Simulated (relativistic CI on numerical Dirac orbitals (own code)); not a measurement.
Radial Dirac CI calculation of F3+.

Command:

```sh
python run_levels.py task.json out
```

Input:

```
atom F  Z=9  charge=3  electrons=6
nucleus A=19  rms_radius_fm=2.8976
hamiltonian dirac-coulomb  breit=on  qed=on  c_scale=1
orbitals kli  potential=per-configuration
slater_scale 1
correlation none
mixing on
grid step=0.0125 r_max=19.8
scf mixing=0.4 start=green max_iterations=86 tolerance=1e-14 node_fill=0.05
configurations
  [He] 2s2 2p2
end
```

Output:

```
SCF 1: [He] 2s2 2p2
 iter      energy (Ha)   residual   last orbital (Ha)
    1       -94.514080   8.47e-01     -4.42772
    2       -95.125807   4.44e-01     -3.75345
    3       -95.348239   1.73e-02     -3.17817
    4       -95.348463   6.35e-03     -3.16843
    5       -95.348509   1.72e-04     -3.16288
    6       -95.348508   1.84e-05     -3.16251
    7       -95.348508   6.77e-07     -3.16255
    8       -95.348508   4.07e-08     -3.16255
    9       -95.348508   1.16e-08     -3.16255
   10       -95.348508   3.42e-11     -3.16255
   11       -95.348508   1.34e-11     -3.16255
   12       -95.348508   1.86e-13     -3.16255
   13       -95.348508   3.83e-14     -3.16255
   14       -95.348508   5.08e-15     -3.16255
orbital energies (Ha): 1s -27.8852  2s -3.8467  2p1/2 -3.1663  2p3/2 -3.1625
configuration averages (Ha): Dirac-Coulomb, Breit, QED
  2p2                            -95.348508    0.010801    0.007448
levels: no., configuration, term, J, E (cm-1), weight
   1 2p2                    3P   0                0.0  1.00
   2 2p2                    3P   1              227.9  1.00
   3 2p2                    3P   2              622.7  1.00
   4 2p2                    1D   2            27567.6  1.00
   5 2p2                    1S   0            68356.4  1.00
lowest total energy -95.394047 Ha
end: converged
```

Against the reference input this run has: SCF tolerance 1e-14. The reference run ends at -95.394047 Ha with Breit and QED terms. The iteration limit was 86 against 150. The change (SCF tolerance 1e-14) leaves the energy and the levels as they were.

With so few configurations and no correlation, terms lie too far apart (by 10 to 50 % or more near neutrality), their order can be wrong, and levels of other configurations are missing.

Run time about 0.031 s of CPU on one thread of Neoverse-V2 (shared host).
